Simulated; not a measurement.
Ti(OtBu)Cl3 (C₄H₉Cl₃OTi). Total charge 0; singlet. Geometry PBE-D4/def2-SVP, basis def2-TZVP.

```tsv
run	HOMO (eV)	LUMO (eV)
A	-9.13	-2.97
B	-12.28	1.03
C	-8.90	-2.98
D	-7.84	-3.80
E	-7.49	-3.79
F	-8.50	-3.35
```

HSE06 is defined as in plane-wave codes, on full-range PBE exchange.

Problem. The runs used HF, HSE06, PBE, PBE0, r2SCAN, r2SCAN0. Estimate which is which.

Solution. A r2SCAN0 (25 % exact exchange); B HF (100 % exact exchange); C PBE0 (25 % exact exchange); D r2SCAN (0 % exact exchange); E PBE (0 % exact exchange); F HSE06 (range-separated). Exact exchange lowers occupied and raises empty levels; among semilocal functionals meta-GGAs tend to open the gap a little, and such runs are hard to tell apart. The gap grows from 3.71 eV (PBE) to 13.31 eV (HF).

Time and hardware: 6 timed runs behind this (inputs of 18 atoms) took 7 to 11 s of wall time each (median 9.3 s), on one NVIDIA H100 GPU, with 2 threads of AMD EPYC 7R13. The hosts and some GPUs were shared, and the program was a development build.
